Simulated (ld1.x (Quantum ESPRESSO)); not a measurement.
# Th: what ld1.x (Quantum ESPRESSO) 7.5 does with a changed input

Command:

```bash
ld1.x < Th.in > Th.out
```

Input:

```
&input
   title='Th', zed=90., rel=2, dft='PBESOL', iswitch=3,
   config='[Rn] 5f0 6d2 7s1.75 7p0.25', rel_dist='average',
   nld=7, rlderiv=3.70, eminld=-5.0, emaxld=5.0, deld=0.02
 /
 &inputp
   pseudotype=3, tm=.true., lloc=-1,
   nlcc=.true., new_core_ps=.true., rcore=1.35,
   which_augfun='PSQ', rmatch_augfun=0.95,
   file_pseudopw='Th.UPF', file_wfcaegen='ae.wfc', file_wfcncgen='nc.wfc', file_beta='beta', file_chi='chi', file_wfcusgen='us.wfc'
 /
8
6S  1  0   2.00   0.00  1.95  2.70  0.0
7S  2  0   1.75   0.00  1.95  2.70  0.0
6P  2  1   6.00   0.00  3.10  3.40  0.0
7P  3  1   0.25   0.00  3.10  3.40  0.0
6D  3  2   2.00   0.00  2.20  2.90  0.0
6D  3  2   0.00   0.40  2.20  2.90  0.0
5F  4  3   0.00   0.00  1.05  1.35  0.0
5F  4  3   0.00   1.75  1.05  1.35  0.0
 &test
   configts(1)='5f0 6s2 6p6 6d2 7s1.75 7p0.25'
 /
```

This is an input that runs to its end, with one change: rcloc left out although the local part is a smoothed all-electron potential. The unchanged file is no sound one. Note: ghost states, extra bound levels that the all-electron valence spectrum of the same l lacks: p1/2 at -75.7 eV, d5/2 at -27.2 eV, d3/2 at -14.0 eV (s, p3/2 not tested). A true bound ghost makes a file unfit for plane-wave use. Its overlap operator is not positive definite in a basis up to 400 Ry (lowest eigenvalue s -0.01, p3/2 -0.76), so the file is unfit for use: the generalised eigenproblem breaks down once the basis is large enough, and its test numbers describe a broken file.

**Question.** How does the run end?

**Answer.** The program refuses the input: "ld1_readin: rcloc must be positive".

```
Program LD1 v.7.5

 %%%%%%%%%%%%%%%%%%%%%%%%%%%%%%%%%%%%%%%%%%%%%%%%%%%%%%%%%%%%%%%%%%%%%%%%%%%%%%
     Error in routine ld1_readin (1):
     rcloc must be positive
 %%%%%%%%%%%%%%%%%%%%%%%%%%%%%%%%%%%%%%%%%%%%%%%%%%%%%%%%%%%%%%%%%%%%%%%%%%%%%%

     stopping ...
```
